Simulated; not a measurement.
The roentgenium ion Rg0.3+, 110.7 electrons, occupied as [Rn] 5f14 6d10 7s0.7 (fractional occupations, a model configuration).

Method: Dirac Kohn-Sham, PBE, spin-unpolarised, spherical densities, finite nucleus; Fermi nuclear charge, rms radius 6.05 fm (estimated from 0.836 A^(1/3) + 0.57 fm); computed with a radial shooting solver on a logarithmic mesh with Libxc functionals.

Energy parts (eV):
part                       energy
total                 -1257092.21
kinetic                1775732.49
electron-nucleus      -3464086.15
Hartree                 450045.39
exchange-correlation    -18783.94

Orbitals (lengths in bohr, moments of r in powers of bohr):
| orbital | occ. | eigenvalue (eV) | <r> | <r^2> |
|---|---|---|---|---|
| 1s1/2 | 2 | -186714.5 | 0.009997 | 0.0001456 |
| 2s1/2 | 2 | -37757.29 | 0.04099 | 0.002070 |
| 2p1/2 | 2 | -36796.69 | 0.03187 | 0.001336 |
| 2p3/2 | 4 | -26497.78 | 0.04508 | 0.002484 |
| 3s1/2 | 2 | -10082.04 | 0.1085 | 0.01367 |
| 3p1/2 | 2 | -9606.418 | 0.1003 | 0.01193 |
| 3p3/2 | 4 | -7122.758 | 0.1239 | 0.01790 |
| 3d3/2 | 4 | -6369.912 | 0.1056 | 0.01311 |
| 3d5/2 | 6 | -5940.445 | 0.1120 | 0.01463 |
| 4s1/2 | 2 | -2857.976 | 0.2330 | 0.06154 |
| 4p1/2 | 2 | -2624.694 | 0.2284 | 0.05968 |
| 4p3/2 | 4 | -1920.190 | 0.2715 | 0.08383 |
| 4d3/2 | 4 | -1555.303 | 0.2630 | 0.07971 |
| 4d5/2 | 6 | -1440.353 | 0.2745 | 0.08661 |
| 4f5/2 | 6 | -961.1971 | 0.2539 | 0.07446 |
| 4f7/2 | 8 | -927.5254 | 0.2593 | 0.07750 |
| 5s1/2 | 2 | -729.4407 | 0.4622 | 0.2392 |
| 5p1/2 | 2 | -625.6126 | 0.4700 | 0.2484 |
| 5p3/2 | 4 | -425.8656 | 0.5552 | 0.3460 |
| 5d3/2 | 4 | -274.1478 | 0.5888 | 0.3929 |
| 5d5/2 | 6 | -245.7046 | 0.6146 | 0.4280 |
| 5f5/2 | 6 | -68.0114 | 0.7233 | 0.6102 |
| 5f7/2 | 8 | -62.1888 | 0.7412 | 0.6411 |
| 6s1/2 | 2 | -127.2335 | 0.9545 | 1.016 |
| 6p1/2 | 2 | -90.5793 | 1.023 | 1.172 |
| 6p3/2 | 4 | -50.6803 | 1.266 | 1.801 |
| 6d3/2 | 4 | -10.6504 | 1.748 | 3.579 |
| 6d5/2 | 6 | -7.8928 | 1.917 | 4.350 |
| 7s1/2 | 0.7 | -10.6899 | 2.536 | 7.298 |

The highest occupied level is 6d5/2 at -7.893 eV. The electron density at the nucleus is 3.199e+07 e/bohr^3.

Cost: the calculation behind this needed 0.19 s (wall time) on one thread (processor not recorded).
